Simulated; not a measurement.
`BNC(C)C` + `B1N[SiH2]1` → `BN1B[SiH2]1` + `CC(C)N`  (ligand exchange at a B–N bond)

Calculated with an electronic-structure code (gas phase, PBE0-D4/def2-TZVP geometries, no zero-point term in ΔE). CCSD(T)/CBS adds triple-zeta CCSD(T) − MP2 to the extrapolated MP2 energy (def2 sets, frozen cores). DFT in def2-TZVPP. Each species was taken in one conformer, which may not be the lowest.

(1) Is it downhill or uphill in electronic energy at CCSD(T)/CBS, and by how much? (Best estimate.)

(2) What do these levels give: LDA (SPW92), PBE0-D4, r2SCAN0-D4, PBE-QIDH, r2SCANh, CCSD(T)/def2-TZVPP? (Best estimate.)

Largest T1 diagnostic among the species: 0.014.

Results:

(1) The program gave: Uphill: ΔE = +67.2 kJ/mol.

(2) The calculation gave: LDA (SPW92) 86.1, PBE0-D4 70.4, r2SCAN0-D4 68.4, PBE-QIDH 67.4, r2SCANh 69.6, CCSD(T)/def2-TZVPP 68.0 kJ/mol.

Leaving LDA and LC-ωPBE aside and taking each functional with its dispersion term where it has one, the values, not all of them listed here, spread over 12.6 kJ/mol, from BHLYP-D4 to PBE-D4. LDA lies +11.5 kJ/mol from PBE without D4. From PBE to PBE0 (25 % exact exchange), in def2-TZVPP and without D4, ΔE moves by −4.4 kJ/mol.

Wall-clock times of runs on species here (7 to 15 atoms): LC-wPBE/def2-TZVPP single point (4 runs), 1.7 to 3.1 s each; PBE0-D4/def2-TZVP vibrational analysis (4 runs), 46 s to 2.9 min each. They ran on 2 to 4 threads of Arm Neoverse V1 or Arm Neoverse V2. The hosts were shared with other jobs. The program was a development build.
